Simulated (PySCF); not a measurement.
Compound: C₉H₁₃N.
Geometry (GFN2-xTB, Å), atoms numbered from 1 in this order:
```
atom  x, y, z in Å
N1    -1.546    3.156    1.170
C2    -1.337    2.239    0.519
C3    -1.063    1.071   -0.282
C4    -1.755   -0.161    0.316
C5    -1.335   -1.406   -0.458
C6     0.152   -1.664   -0.242
C7     1.014   -0.506   -0.746
C8     2.193   -0.191    0.195
C9     1.352    0.929    0.827
C10    0.454    0.896   -0.419
H11   -1.483    1.247   -1.282
H12   -2.837   -0.023    0.268
H13   -1.479   -0.272    1.367
H14   -1.910   -2.266   -0.110
H15   -1.544   -1.268   -1.522
H16    0.452   -2.585   -0.747
H17    0.320   -1.806    0.827
H18    1.268   -0.659   -1.797
H19    2.513   -0.996    0.853
H20    3.059    0.197   -0.338
H21    0.831    0.602    1.724
H22    1.855    1.870    1.038
H23    0.820    1.622   -1.150
```

Computed at PBE0/pcSseg-1 (PySCF, non-relativistic), with Q(14N) = 0.02044 b: N1, 14N (I = 1): χzz = -4.608 MHz, η = 0.001.

Find the zero-field quadrupole resonance frequencies of 14N at N1.

From ν± = (3/4)|χ|(1 ± η/3) and ν0 = |χ|η/2: ν+ 3.457 MHz, ν− 3.454 MHz, ν0 0.003 MHz (nitrile nitrogen).

In a crystal, neighbours and librations shift these lines. The structure is a single GFN2-xTB conformer in the gas phase; no vibrational or solvent corrections. GFN2-xTB bond lengths can be off by several hundredths of an ångström, more for odd bonds, and the gradients follow them. These gradients aren't converged with respect to the basis.

Cost: the PBE0/pcSseg-1 NMR shielding run behind this (23 atoms in its input) needed 81 s of wall time on one thread of Intel Xeon Platinum 8259CL, with a peak memory of 1.1 GiB. The host was shared, so the time is rough.
